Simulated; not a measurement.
Reactions of CH5B2F (`BCBF`).

Gas-phase electronic energies from the program, PBE0-D4/def2-TZVP geometries. CCSD(T)/CBS adds triple-zeta CCSD(T) − MP2 to the extrapolated MP2 energy (def2 sets, frozen cores). This one scheme is used for every species. DFT in def2-TZVPP. For As outer-core shells are correlated without core-valence functions, which leaves a few kJ/mol of doubt a bond. Scalar relativity is left out up to krypton. One conformer a species, not always the lowest. Close contacts that the SMILES don't draw, and that count in the energies: H···B 1.36 Å in `B[As](C)[SiH3]`.

```tsv
reaction	ωB97M-V (kJ/mol)
`BCBF` + dimethylamine → `CN(C)BF` + `BC`	-125
`BCBF` + `C[CH2][AlH2]` → `FBC[CH2][AlH2]` + `BC`	18
`BCBF` + NH₃ → `NCBF` + BH₃	113
`BCBF` + `C[AsH][SiH3]` → `B[As](C)[SiH3]` + `CBF`	-26
`BCBF` + `OC(F)(F)F` → `FBOC(F)(F)F` + `BC`	-106
`BCBF` + `C1C[SiH2]1` → `BC[SiH]1CC1` + `BF`	8
`BCBF` + HCl → `BCBCl` + H–F	52
`BCBF` + H₂S → `BCBS` + H–F	59
`BCBF` + `[SiH3]N[SiH3]` → `BN([SiH3])[SiH3]` + `CBF`	-111
`BCBF` + `F[SiH3]` → `BCB[SiH2]F` + H–F	177
```

Give the CCSD(T)/CBS values in the same order. (Estimate.)

Computed: -126, 17, 114, -30, -105, 7, 45, 49, -112, 166 kJ/mol.

Largest T1 diagnostic: 0.014, for `BCBS`.

Wall-clock times of runs on species here (2 to 14 atoms): PBE0-D4/def2-TZVPP single point (26 runs), 0.15 to 9.6 s each; PBE0-D4/def2-TZVP vibrational analysis (24 runs), 1.2 s to 5.5 min each. They ran on 2 to 4 threads of various AMD EPYC, Arm Neoverse and Intel Xeon processors (where recorded). Some hosts were shared with other jobs. The program was a development build.
